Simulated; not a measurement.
Species: Ag V. Configuration: [Kr] 4d7 (the NIST ground configuration). Method: Dirac Kohn-Sham, AM05, spin-unpolarised, spherical densities, finite nucleus; open shells are shared between the two j in proportion to 2j + 1; Fermi nuclear charge, rms radius 4.5454 fm; computed with a radial shooting solver on a logarithmic mesh with Libxc functionals.

Spin-orbit splittings of the eigenvalues, e(l+1/2) - e(l-1/2), with zeta = 2 splitting/(2l+1) and mean radii in bohr:

shell  occ.  splitting (eV)  zeta (eV)  <r> j=l-1/2  <r> j=l+1/2
2p        6           175.0      116.7       0.1142       0.1192
3p        6           30.92      20.61       0.3602       0.3712
3d       10           6.237      2.495       0.3437       0.3472
4p        6           5.364      3.576       0.9577       0.9857
4d        7          0.7287     0.2915        1.191        1.202

Cost: the run behind this took 0.08 s on one thread (processor not recorded).
